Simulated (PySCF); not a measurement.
Work out the structure from these simulated measurements.

Formula: C7H15Al.

| Quantity | Value |
| --- | --- |
| Triplet | lowest triplet excitation (Tamm–Dancoff): 3.91 eV [TDA B3LYP/def2-SVPD] |
| Dipole | 0.16 D [B3LYP/def2-SVPD] |
| 13C NMR | chemical shifts (computed TMS as zero) by class: 41.4 (1 C), 36.4 (1 C), 32.9 (1 C), 29.3 (1 C), 29.2 (1 C), 25.1 (1 C), 13.4 (1 C) ppm [GIAO PBE0/pcSseg-1] |
| Valence photoelectron | vertical ionisation energy: 8.45 eV [ΔSCF B3LYP/def2-SVPD] |
| Polarisability | 111.2 au [B3LYP/def2-SVPD] |
| NMR, other nuclei | isotropic shieldings of nuclei other than C and H, by class: 245 (1 Al) ppm [GIAO PBE0/pcSseg-1] |
| UV, strongest line | among the 10 lowest singlet transitions: S4 at 6.31 eV (197 nm, f = 0.030) [TDDFT B3LYP/def2-SVPD] |
| UV, first state | lowest singlet excitation: 4.15 eV (299 nm, f = 0.000) [TDDFT B3LYP/def2-SVPD] |
| Rotational structure | rotational constants A, B, C: 2.843, 1.134, 0.856 GHz [PBE0-D3(BJ)/def2-SVP] |

The electronic properties come from PySCF, for the isolated species, density fitting. Levels stand in brackets. Isolated species at its PBE0-D3(BJ)/def2-SVP geometry (one conformer only). NMR classes are plain means over equivalent atoms (diastereotopic ones count apart unless rotation or inversion swaps them), as if these changed places fast.

Task: Give a SMILES that accounts for the data.

Result: Numbering: `[CH3:1][CH:2]([CH3:3])[C@H:4]1[CH2:5][CH2:6][CH2:7][AlH:8]1`. 7 carbons fall into 7 classes; from least to most shielded: sp3 CH carbon [C4] (41.4 ppm), ring CH2 carbon [C5] (36.4 ppm), sp3 CH carbon [C2] (32.9 ppm), ring CH2 carbon [C6] (29.3 ppm), methyl carbon [C3] (29.2 ppm), methyl carbon [C1] (25.1 ppm), ring CH2 carbon [C7] (13.4 ppm). The other shieldings belong to: 245 ppm, aluminium bonded to 2 C and H [Al8]. S1 is mainly HOMO→LUMO (weight 0.99); the largest Löwdin shares of the orbital it empties are 0.29 on an sp3 CH carbon, 0.18 on a ring CH2 carbon, 0.18 on the aluminium bonded to 2 C and H and 0.06 on a ring CH2 carbon, of the orbital it fills 0.55 on the aluminium bonded to 2 C and H, 0.11 on the Al–H hydrogen, 0.09 on a ring CH2 carbon and 0.09 on an sp3 CH carbon. The optimised geometry has point group C1 and is an asymmetric top. Structure: `CC(C)[C@H]1CC[CH2][AlH]1`. Computed isomers that give other values at the same levels: `CCC[C@@H]1CC[CH2][AlH]1` (13C chemical shifts (computed TMS as zero) by class: 38.9 (1 C), 37.6 (1 C), 34.6 (1 C), 30.2 (1 C), 28.9 (1 C), 16.9 (1 C), 13.5 (1 C) ppm); `CC[CH2][Al]1[CH2]CC[CH2]1` (rotational constant A: 3.324 GHz; this holds for the one conformer computed); `CCC[C@H]1C[CH2][AlH][CH2]1` (rotational constant A: 4.095 GHz; this holds for the one conformer computed). The assignments are read from this structure; whether some other isomer fits the data as well wasn't checked. The mirror image fits equally.

Wall-clock times with 23 atoms in the input: PBE0/pcSseg-1 NMR shielding (2 runs), 79 to 80 s each; PBE0-D3(BJ)/def2-SVP geometry optimisation (3 runs), 88 s to 4.6 min each; TDDFT B3LYP/def2-SVPD, 11 min. They ran on one thread of various Arm Neoverse and Intel Xeon processors. The times give a sense of scale, and aren't a controlled comparison. The hosts were shared with other jobs, which can slow a run.
